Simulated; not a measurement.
The gradient vanishes at this geometry of Al2H6O4, reached from a start meant as Al2(mu-H)2(OH)4 (point group D2).

```xyz
12

Al     1.2845     0.0071    -0.0310
Al    -1.2845    -0.0122     0.0304
H     -0.0086     1.1718     0.0101
O      2.1452     0.0707     1.4184
H      1.8906     0.5665     2.1923
O      2.0817    -0.0456    -1.5166
H      1.7863    -0.5260    -2.2858
H      0.0086    -1.1764    -0.0128
O     -2.0774    -0.1054     1.5164
H     -1.7736    -0.5971     2.2751
O     -2.1495     0.0669    -1.4156
H     -1.9032     0.5797    -2.1811
```
Charge 0, spin multiplicity 1.

**Question.** Is this stationary point a minimum or a saddle point for PBE0-D3(BJ)/def2-TZVP, restricted? Give the evidence from the Hessian.

**Answer.** Minimum. Vibrational wavenumbers (cm⁻¹): 43, 90, 93, 134, 153, 180 (the lowest ones). The finite-difference Hessian keeps the D3 coordination weights fixed. Another start of this set ends 0.099 eV lower at this level (same bonds; that end against this one: another conformation, H–O–Al–O torsions 15/176° against 143/145°; Ci).
